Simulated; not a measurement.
`CO[SiH2]C#N` + HCl → `N#C[SiH2]Cl` + CH₃OH at 700 K and 1 bar (ligand exchange at the Si–O bond).

Computed with an electronic-structure code on PBE0-D4/def2-TZVP structures; ΔE is electronic, products minus reactants. CCSD(T)/CBS is the MP2 limit (def2-TZVPP, def2-QZVPP) plus CCSD(T) − MP2 in def2-TZVPP, frozen cores. This one scheme is used for every species. Each species was taken in one conformer, which may not be the lowest.

| species | CCSD(T)/CBS energy (Eh) | H − E (kJ/mol) | S (J/(mol·K)) |
| --- | --- | --- | --- |
| `CO[SiH2]C#N` | -498.08666 | 253.2 | 455.0 |
| HCl | -460.38127 | 38.4 | 211.8 |
| `N#C[SiH2]Cl` | -842.84721 | 124.5 | 384.7 |
| CH₃OH | -115.61712 | 170.8 | 288.5 |

H − E and S are ideal-gas, rigid-rotor, harmonic terms from PBE0-D4/def2-TZVP, for one conformer and one mirror image of each species. 1 Eh = 2625.50 kJ/mol, R = 8.31446 J/(mol·K).

Q: By hand: ΔE, ΔH, ΔS and ΔG.

A: ΔE = (-842.84721) + (-115.61712) − (-498.08666) − (-460.38127) = 0.00360 Eh = 9.5 kJ/mol. Δ(H − E) = 124.5 + 170.8 − 253.2 − 38.4 = 3.7, so ΔH = 13.2 kJ/mol. ΔS = 384.7 + 288.5 − 455.0 − 211.8 = 6.4 J/(mol·K). ΔG = 13.2 − 700 × (6.4)/1000 = 8.7 kJ/mol.

Q: By hand: the equilibrium constant, and the temperature at which ΔG would vanish if ΔH and ΔS stayed fixed.

A: log₁₀ K = −ΔG/(RT ln 10) = -0.6. ΔG = 0 at ΔH/ΔS = 2062 K, though so small a ΔS makes that figure unsure.

TΔS isn't small against ΔH here. A doubt of 5 kJ/mol in ΔE shifts log₁₀ K by 0.4 here. Other conformers and mirror images would add mixing entropy, several J/(mol·K) or more a flexible species. These are equilibria of isolated gas molecules and say nothing of rates. Largest T1 diagnostic: 0.012 (customary marks: 0.02 for closed shells, 0.045 for open ones).

Wall times of runs on species here (2 to 10 atoms): PBE0-D4/def2-TZVPP single point (4 runs), 0.2 to 3.9 s each on 2 to 4 threads; CCSD(T)/def2-TZVPP single point (4 runs), 0.25 s to 2.7 min each on 2 to 4 threads; MP2/def2-QZVPP single point (2 runs), 11 to 30 s each on 2 to 4 threads; CCSD(T)/def2-QZVPP single point (2 runs), 0.95 to 87 s each on 2 threads. The processor was Arm Neoverse N1 (where recorded). Some hosts were shared, so the times are rough. The program was a development build.
